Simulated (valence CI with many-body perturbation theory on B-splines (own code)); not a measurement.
# Forbidden lines of Og LXX

Computed by configuration interaction combined with many-body perturbation theory (CI+MBPT): three valence electrons over a frozen Dirac-Fock core [Kr] 4d10, radial functions for each j: 8 s, 8 p, 9 d, 9 f, 6 g, 3 h, 2 i, with the one-electron correlation potential Σ1, the two-electron term Σ2, the three-electron term Σ3, Breit, model QED; selected CI, second order for the rest, scaled by the run's own slope (own B-spline code, finite nucleus).

The last digits are not significant, and no measured levels were compared; by estimate large intervals hold to a few tenths of a per cent, small ones and those within an open d or f shell to about a per cent. Core correlation moves these levels by up to 14000 cm⁻¹, and in measured spectra 5 to 20 % of such shifts remained as error; rates that hang on mixing are uncertain with them. Only levels of the ground parity were solved; by the run's estimate the other parity begins above the list, which can be wrong where configurations are misplaced. The start configuration was taken from a lighter ion of the sequence.

Lines 1 to 50 of 120 in falling wavelength, among levels below 1750300 cm⁻¹, chosen from the decays that carry over 1 % of a level's rate. Wavelengths and rates use the calculated energies. Electric multipoles are in the length gauge, E1 and E2 with the static RPA response of the core. Weak lines are less certain than strong ones. Lines between different terms over intervals too small for the method are left out, as are lines whose strength nearly cancels. The highest levels of a list are the least certain. Branching is blank where the lifetime is uncertain.

Levels are named by their leading jj configuration (3d3/2^4 stands for four electrons in 3d with j = 3/2), which in mixed levels can hold well under half, so a name can repeat and another be missing. Letters in brackets count levels of one name in rising energy.

| λ vac (Å) | Upper | Lower | Type | A (s⁻¹) | Branch % |
| --- | --- | --- | --- | --- | --- |
| 2587 | (4f5/2^2 4f7/2) J=15/2 | (4f5/2^2 4f7/2) J=13/2 | M1 | 3.38e+02 |  |
| 2434 | (4f5/2^2 4f7/2) J=9/2 [b] | (4f5/2^2 4f7/2) J=11/2 [b] | M1 | 3.95e+02 |  |
| 1668 | (4f5/2^3) J=5/2 | (4f5/2^3) J=3/2 | M1 | 3.06e+01 | 86.5 |
| 1545 | (4f5/2^2 4f7/2) J=9/2 [b] | (4f5/2^2 4f7/2) J=7/2 [b] | M1 | 2.15e+03 |  |
| 1340 | (4f5/2^2 4f7/2) J=11/2 [b] | (4f5/2^2 4f7/2) J=13/2 | M1 | 6.55e+02 | 1.1 |
| 1273 | (4f5/2^2 4f7/2) J=13/2 | (4f5/2^2 4f7/2) J=11/2 [a] | M1 | 4.68e+03 | 95.8 |
| 911.8 | (4f5/2^2 4f7/2) J=11/2 [b] | (4f5/2^2 4f7/2) J=9/2 [a] | M1 | 1.36e+03 | 2.3 |
| 694.2 | (4f5/2^2 4f7/2) J=7/2 [c] | (4f5/2^2 4f7/2) J=9/2 [b] | M1 | 4.90e+03 | 2.6 |
| 665.0 | (4f5/2^3) J=5/2 | (4f5/2^3) J=9/2 | E2 | 4.72e+00 | 13.4 |
| 663.3 | (4f5/2^2 4f7/2) J=9/2 [b] | (4f5/2^2 4f7/2) J=9/2 [a] | M1 | 2.55e+03 |  |
| 652.8 | (4f5/2^2 4f7/2) J=11/2 [b] | (4f5/2^2 4f7/2) J=11/2 [a] | M1 | 1.69e+03 | 2.9 |
| 532.4 | (4f5/2^2 4f7/2) J=7/2 [c] | (4f5/2^2 4f7/2) J=5/2 [b] | M1 | 2.16e+04 | 11.3 |
| 514.8 | (4f5/2^2 4f7/2) J=9/2 [b] | (4f5/2^2 4f7/2) J=11/2 [a] | M1 | 7.14e+02 |  |
| 479.0 | (4f5/2^2 4f7/2) J=7/2 [c] | (4f5/2^2 4f7/2) J=7/2 [b] | M1 | 3.81e+03 | 2.0 |
| 467.0 | (4f5/2 4f7/2^2) J=5/2 [c] | (4f5/2 4f7/2^2) J=3/2 [b] | M1 | 3.22e+04 | 1.8 |
| 388.9 | (4f5/2^2 4f7/2) J=7/2 [c] | (4f5/2^2 4f7/2) J=5/2 [a] | M1 | 9.42e+03 | 4.9 |
| 311.0 | (4f5/2 4f7/2^2) J=5/2 [b] | (4f5/2^2 4f7/2) J=7/2 [c] | M1 | 4.99e+04 | 1.3 |
| 298.4 | (4f5/2 4f7/2^2) J=7/2 [b] | (4f5/2^2 4f7/2) J=7/2 [c] | M1 | 3.30e+05 | 14.3 |
| 269.4 | (4f7/2^3) J=15/2 | (4f5/2 4f7/2^2) J=17/2 | M1 | 5.54e+04 | 1.4 |
| 268.1 | (4f5/2 4f7/2^2) J=9/2 [c] | (4f5/2^2 4f7/2) J=7/2 [c] | M1 | 8.66e+04 | 7.1 |
| 257.1 | (4f5/2^2 4f7/2) J=5/2 [a] | (4f5/2^3) J=5/2 | M1 | 1.53e+05 | 10.2 |
| 255.1 | (4f5/2^2 4f7/2) J=7/2 [a] | (4f5/2^3) J=5/2 | M1 | 6.03e+04 | 14.2 |
| 254.6 | (4f5/2^2 4f7/2) J=3/2 [a] | (4f5/2^3) J=5/2 | M1 | 1.01e+05 | 7.1 |
| 250.9 | (4f5/2 4f7/2^2) J=11/2 [a] | (4f5/2^2 4f7/2) J=11/2 [b] | M1 | 1.20e+05 | 6.4 |
| 249.0 | (4f5/2 4f7/2^2) J=9/2 [b] | (4f5/2^2 4f7/2) J=9/2 [b] | M1 | 4.84e+05 | 16.1 |
| 244.1 | (4f5/2 4f7/2^2) J=7/2 [c] | (4f5/2^2 4f7/2) J=7/2 [c] | M1 | 4.07e+05 | 30.8 |
| 243.3 | (4f5/2 4f7/2^2) J=13/2 [a] | (4f5/2^2 4f7/2) J=13/2 | M1 | 3.73e+05 | 9.3 |
| 239.5 | (4f5/2 4f7/2^2) J=3/2 [a] | (4f5/2^2 4f7/2) J=3/2 [b] | M1 | 6.70e+04 | 2.2 |
| 238.7 | (4f5/2 4f7/2^2) J=3/2 [a] | (4f5/2^2 4f7/2) J=5/2 [b] | M1 | 1.82e+05 | 5.9 |
| 234.6 | (4f5/2 4f7/2^2) J=11/2 [b] | (4f5/2^2 4f7/2) J=9/2 [b] | M1 | 3.71e+05 | 22.7 |
| 234.4 | (4f5/2 4f7/2^2) J=7/2 [a] | (4f5/2^2 4f7/2) J=7/2 [b] | M1 | 2.45e+05 | 8.0 |
| 230.8 | (4f5/2 4f7/2^2) J=15/2 | (4f5/2^2 4f7/2) J=15/2 | M1 | 8.94e+05 | 48.2 |
| 228.7 | (4f5/2^2 4f7/2) J=7/2 [b] | (4f5/2^3) J=5/2 | M1 | 1.82e+06 | 98.2 |
| 224.7 | (4f5/2 4f7/2^2) J=5/2 [a] | (4f5/2^2 4f7/2) J=3/2 [b] | M1 | 1.89e+05 | 10.0 |
| 222.8 | (4f5/2^2 4f7/2) J=5/2 [a] | (4f5/2^3) J=3/2 | M1 | 1.35e+06 | 89.8 |
| 221.2 | (4f7/2^3) J=9/2 | (4f5/2 4f7/2^2) J=9/2 [b] | M1 | 1.89e+05 | 4.7 |
| 221.2 | (4f7/2^3) J=15/2 | (4f5/2 4f7/2^2) J=15/2 | M1 | 1.07e+06 | 27.2 |
| 220.9 | (4f5/2^2 4f7/2) J=3/2 [a] | (4f5/2^3) J=3/2 | M1 | 1.32e+06 | 92.9 |
| 219.9 | (4f5/2 4f7/2^2) J=9/2 [a] | (4f5/2^2 4f7/2) J=7/2 [a] | M1 | 7.35e+05 | 22.6 |
| 219.7 | (4f7/2^3) J=11/2 | (4f5/2 4f7/2^2) J=13/2 [b] | M1 | 1.44e+05 | 3.5 |
| 218.6 | (4f7/2^3) J=11/2 | (4f5/2 4f7/2^2) J=11/2 [b] | M1 | 8.16e+05 | 20.1 |
| 218.3 | (4f5/2^2 4f7/2) J=11/2 [a] | (4f5/2^3) J=9/2 | M1 | 2.61e+06 | 100.0 |
| 218.2 | (4f5/2^2 4f7/2) J=5/2 [b] | (4f5/2^3) J=5/2 | M1 | 1.05e+06 | 62.6 |
| 217.6 | (4f5/2^2 4f7/2) J=3/2 [b] | (4f5/2^3) J=5/2 | M1 | 5.93e+05 |  |
| 214.4 | (4f5/2 4f7/2^2) J=9/2 [b] | (4f5/2^2 4f7/2) J=7/2 [b] | M1 | 2.11e+06 | 70.2 |
| 214.0 | (4f5/2 4f7/2^2) J=5/2 [a] | (4f5/2^2 4f7/2) J=7/2 [b] | M1 | 2.98e+05 | 15.8 |
| 214.0 | (4f5/2 4f7/2^2) J=11/2 [b] | (4f5/2^2 4f7/2) J=11/2 [b] | M1 | 1.04e+06 | 64.0 |
| 213.9 | (4f5/2 4f7/2^2) J=1/2 | (4f5/2^2 4f7/2) J=3/2 [b] | M1 | 1.61e+06 | 83.4 |
| 213.6 | (4f5/2 4f7/2^2) J=1/2 | (4f5/2^2 4f7/2) J=1/2 | M1 | 2.00e+05 | 10.4 |
| 213.1 | (4f5/2 4f7/2^2) J=13/2 [b] | (4f5/2^2 4f7/2) J=11/2 [b] | M1 | 4.65e+05 | 43.8 |

Cost: the run behind this took 90 s on one thread of Intel Xeon at 2.3 GHz. The host was shared with other jobs, which can slow a run.
